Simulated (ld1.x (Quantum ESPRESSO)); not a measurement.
As TM semilocal: all-electron and pseudo phase curves

ld1.x (Quantum ESPRESSO) 7.5 input, shortened:

```
&input
   title='As', zed=33., rel=1, dft='PZ', iswitch=3,
   config='[Ar] 3d10 4s2 4p3'
 /
 &inputp
   pseudotype=1, tm=.true., lloc=2,
   nlcc=.true., new_core_ps=.true.
 /
3
4S  1  0   2.00   0.00  1.30  1.30  0.0
4P  2  1   3.00   0.00  2.05  2.05  0.0
3D  3  2  10.00   0.00  0.80  0.80  0.0
 &test
   configts(1)='3d10 4s2 4p3'
 /
```

The phase is arctan(r·u′/u) with u = r·R(r), unwrapped; energies in Ry, scanned from -5 to 5 Ry. A pole is an energy at which the radial function vanishes at the test radius. The pseudo phase is shifted by a multiple of π to meet the all-electron one at the reference energy, and phase errors are pseudo minus all-electron; the curves can meet again beyond the range given. Levels narrower than the energy grid can be missing from the lists of poles.

For each channel, where are the poles, and over which energies does the pseudopotential scatter like the atom?

```tsv
channel	radius (bohr)	reference energy (Ry)	poles, all-electron	poles, pseudo	unbroken range about the reference energy with phases within 0.05 rad	phase error 1 Ry above the reference energy (rad)
s	2.25	-1.08	0.40	0.37	below 2.6	-0.003
p	2.25	-0.39	1.78	1.72	below 3.9	-0.003
d	2.25	-3.01	-2.98, 4.18	-2.98, 4.26	the whole range	+0.000
```

A Bessel basis up to 400 Ry misses an occupied level by 0.02 Ry, so cutoffs and ghosts were not judged.

Phases in the p channel:

```
E (Ry)  all-electron  pseudo
 -5.00         1.349   1.348
 -4.74         1.341   1.340
 -4.48         1.333   1.332
 -4.22         1.323   1.322
 -3.96         1.312   1.311
 -3.70         1.300   1.299
 -3.44         1.286   1.284
 -3.18         1.269   1.268
 -2.92         1.249   1.248
 -2.66         1.225   1.224
 -2.40         1.195   1.194
 -2.14         1.157   1.156
 -1.88         1.107   1.106
 -1.62         1.038   1.036
 -1.36         0.936   0.934
 -1.10         0.776   0.774
 -0.84         0.504   0.502
 -0.58         0.053   0.052
 -0.32        -0.493  -0.493
 -0.06        -0.900  -0.901
  0.20        -1.140  -1.142
  0.46        -1.285  -1.288
  0.72        -1.379  -1.383
  0.98        -1.446  -1.450
  1.24        -1.496  -1.501
  1.50        -1.536  -1.542
  1.76        -1.569  -1.576
  2.02        -1.597  -1.607
  2.28        -1.623  -1.634
  2.54        -1.647  -1.660
  2.80        -1.670  -1.687
  3.06        -1.693  -1.714
  3.32        -1.717  -1.743
  3.58        -1.742  -1.776
  3.84        -1.770  -1.814
  4.10        -1.802  -1.861
  4.36        -1.838  -1.921
  4.62        -1.883  -2.005
  4.88        -1.940  -2.128
```

Run time: the run behind this took 3.1 s on one thread (processor not recorded).
